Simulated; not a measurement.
A set of 12 reactions (ligand exchange), with CCSD(T)/CBS values in kJ/mol:

```tsv
reaction	ΔE
`C[SiH2]S[SiH2]Cl` + HCl → `Cl[SiH2]S[SiH2]Cl` + CH₄	-98.7
`[CH3][GeH]([F])[InH2]` + HBr → `[CH3][GeH]([F])[Br]` + `[InH3]`	-44.6
`[SiH3][PH][GaH][SiH3]` + `O[SiH3]` → `[SiH3][O][GaH][SiH3]` + `[SiH3]P`	-19.2
`CO[SiH](C)C#N` + H₂S → `CO[SiH](C)S` + `C#N`	-17.9
`C[O][Ta](=[O])([OH])[OH]` + H–F → `[O]=[Ta]([OH])([OH])[F]` + CH₃OH	-31.0
`C[SiH2]S[SiH2]Cl` + `NCF` → `C[SiH2]NCF` + `S[SiH2]Cl`	24.6
`CBN(C)[SiH3]` + `C=N` → `C=NBC` + `CN[SiH3]`	30.7
`NB(O)[SiH2]Cl` + H–F → `NB(F)[SiH2]Cl` + H₂O	-19.6
`[OH][Ti]([F])([F])[Cl]` + H₂Se → `[OH][Ti]([F])([F])[SeH]` + HCl	45.4
`C[SiH](C)[AlH][OH]` + `N[SiH3]` → `[OH][AlH][NH][SiH3]` + `C[SiH2]C`	-112.5
`N[SiH2][SiH](O)O` + `C[SiH2]O` → `C[SiH2]O[SiH2]N` + `O[SiH2]O`	-145.9
`[OH][Ti]([F])([F])[Cl]` + H₂Se → `[OH][Ti]([F])([Cl])[SeH]` + H–F	52.2
```

Calculated with an electronic-structure code (gas phase, PBE0-D4/def2-TZVP geometries, no zero-point term in ΔE). CBS: MP2 limit from def2 TZ/QZ plus the TZ coupled-cluster correction, frozen cores. This one scheme is used for every species. Functionals use def2-TZVPP. B3LYP here is the variant with VWN-RPA as its local correlation; programs differ in this. Elements past krypton have def2 core potentials. For Br, Ga, Ge, In, Se, Ta, Ti outer-core shells are correlated without core-valence functions, which leaves a few kJ/mol of doubt a bond. Scalar relativity is left out up to krypton. One conformer a species, not always the lowest.

Question: Give the mean, mean absolute and largest difference (level minus CCSD(T)/CBS, kJ/mol) for: r2SCAN-D4, B3LYP-D4, ωB97M-V, B2PLYP, PBE, r2SCAN, PBE0, B3LYP, MP2/def2-TZVPP, CCSD/def2-TZVPP, HF/def2-QZVPP, MP2/def2-QZVPP, SCS-MP2/def2-QZVPP, MP2/CBS(def2). (Estimate.)

Answer: the program gave:
| level | mean | mean absolute | largest |
| --- | --- | --- | --- |
| r2SCAN-D4 | -0.6 | 6.3 | 18.4 |
| B3LYP-D4 | -0.8 | 5.3 | 15.7 |
| ωB97M-V | -0.6 | 5.6 | 22.1 |
| B2PLYP | -2.4 | 5.6 | 11.7 |
| PBE | 3.8 | 10.6 | 28.0 |
| r2SCAN | -0.9 | 6.7 | 19.7 |
| PBE0 | 2.6 | 8.1 | -17.7 |
| B3LYP | -1.4 | 8.3 | 24.8 |
| MP2/def2-TZVPP | -2.0 | 3.8 | -8.6 |
| CCSD/def2-TZVPP | 0.2 | 5.3 | 17.7 |
| HF/def2-QZVPP | -5.4 | 17.4 | 39.8 |
| MP2/def2-QZVPP | -2.3 | 4.2 | -10.8 |
| SCS-MP2/def2-QZVPP | -2.7 | 3.9 | -11.4 |
| MP2/CBS(def2) | -2.3 | 5.0 | -14.6 |

The largest T1 diagnostic in the set is 0.024, for `[OH][Ti]([F])([F])[Cl]` (customary mark 0.02).

CCSD(T)/CBS is a level of theory with its own doubt, and the functionals carry their triple-zeta basis error, so these figures describe this set and don't rank the functionals.

Wall-clock times of runs on species here (2 to 15 atoms): PBE0-D4/def2-TZVPP single point (42 runs), 0.15 to 11 s each on 2 to 4 threads, plus one NVIDIA H100 GPU for one of the runs; B97M-V/def2-TZVPP single point (35 runs), 0.45 to 19 s each on 2 to 4 threads; MP2/def2-QZVPP single point (28 runs), 3.1 to 41 s each on 2 to 4 threads, plus one NVIDIA H100 GPU for 4 of the runs; PBE0-D4/def2-TZVP vibrational analysis (35 runs), 0.8 s to 4.3 min each on 2 to 4 threads. They ran on various AMD EPYC, Arm Neoverse and Intel Xeon processors (where recorded). Some hosts and some GPUs were shared, and the program was a development build.
